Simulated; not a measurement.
Reaction (formal exchange of groups at the Si–C bond): `CC[SiH2][AlH2]` + `C[SiH3]` → `[AlH2][SiH2]C[SiH3]` + `CC`

Program: an electronic-structure code. Geometries: PBE0-D4/def2-TZVP. ΔE: electronic, gas phase. CCSD(T)/CBS is the MP2 limit (def2-TZVPP, def2-QZVPP) plus CCSD(T) − MP2 in def2-TZVPP, frozen cores. This one scheme is used for every species. Each species was taken in one conformer, which may not be the lowest.

`CC[SiH2][AlH2]`:

Cartesian coordinates in Å:
```
C 0.181 -0.921 1.488
C -0.932 -0.097 0.850
Si -0.720 0.113 -1.016
Al 1.393 1.197 -1.654
H 1.158 -0.446 1.351
H 0.028 -1.044 2.563
H 0.239 -1.921 1.049
H -0.978 0.898 1.306
H -1.906 -0.563 1.034
H -0.791 -1.236 -1.661
H -1.868 0.894 -1.572
H 1.793 1.375 -3.184
H 2.403 1.750 -0.553
```

`C[SiH3]`:

```xyz
8

C     0.367    0.916   -0.032
Si   -0.329   -0.820    0.028
H     1.111    1.008   -0.827
H     0.848    1.174    0.914
H    -0.424    1.645   -0.221
H    -0.981   -1.170   -1.263
H    -1.343   -0.942    1.110
H     0.751   -1.810    0.288
```

`[AlH2][SiH2]C[SiH3]`:

Cartesian coordinates in Å:
```
Al -1.298 1.513 0.268
Si -1.220 -0.934 -0.025
C 0.562 -1.088 -0.691
Si 1.517 0.180 0.266
H -1.445 2.218 1.685
H -1.369 2.382 -1.065
H -1.300 -1.731 1.234
H -2.179 -1.548 -0.989
H 0.566 -0.809 -1.749
H 0.987 -2.090 -0.599
H 1.597 -0.138 1.712
H 2.858 0.559 -0.249
H 0.723 1.488 0.201
```

`CC`:

Z-matrix (Å, degrees):
```
C
C 1 1.519
H 1 1.093 2 111.4
H 1 1.093 2 111.4 3 120.0
H 1 1.093 2 111.4 3 -120.0
H 2 1.093 1 111.4 3 180.0
H 2 1.093 1 111.4 3 -60.0
H 2 1.093 1 111.4 3 60.0
```

```tsv
species	HF/def2-TZVPP energy (Eh)
`CC[SiH2][AlH2]`	-611.85524
`C[SiH3]`	-330.32143
`[AlH2][SiH2]C[SiH3]`	-862.91603
`CC`	-79.26175
```

Question: Work out ΔE.

Answer: ΔE = (-862.91603) + (-79.26175) − (-611.85524) − (-330.32143) = -0.00111 Eh = -2.9 kJ/mol. CCSD(T)/CBS gives -23.2 kJ/mol.

Largest T1 diagnostic among the species: 0.012.

In def2-TZVPP, CCSD(T) changes the Hartree–Fock value by −19.1 kJ/mol (the triples alone add −3.3 kJ/mol) and MP2 changes it by −20.6 kJ/mol. The D4 term adds −7.1 kJ/mol with B3LYP and −3.6 kJ/mol with PBE0; it sums over pairs of atoms, weighted by their polarisabilities, and B3LYP, whose exchange is more repulsive, gets the larger term.

B3LYP here is the variant with VWN-RPA as its local correlation; programs differ in this.

Wall times of runs on species here (8 to 13 atoms): PBE0-D4/def2-TZVPP single point (4 runs), 0.65 to 3.8 s each on 2 to 4 threads; PBE0-D4/def2-TZVP relaxation (4 runs), 2.7 to 44 s each on 2 to 4 threads; PBE0-D4/def2-TZVP vibrational analysis (2 runs), 18 to 20 s each on 2 to 4 threads; MP2/def2-QZVPP single point (2 runs), 26 to 29 s each on 4 threads; CCSD(T)/def2-TZVPP single point (4 runs), 3.9 s to 2.3 min each on 2 to 4 threads; CCSD(T)/def2-QZVPP single point, 4.8 min on 2 threads. They ran on Arm Neoverse V1 or Arm Neoverse V2 (where recorded). Some hosts were shared with other jobs. The program was a development build.
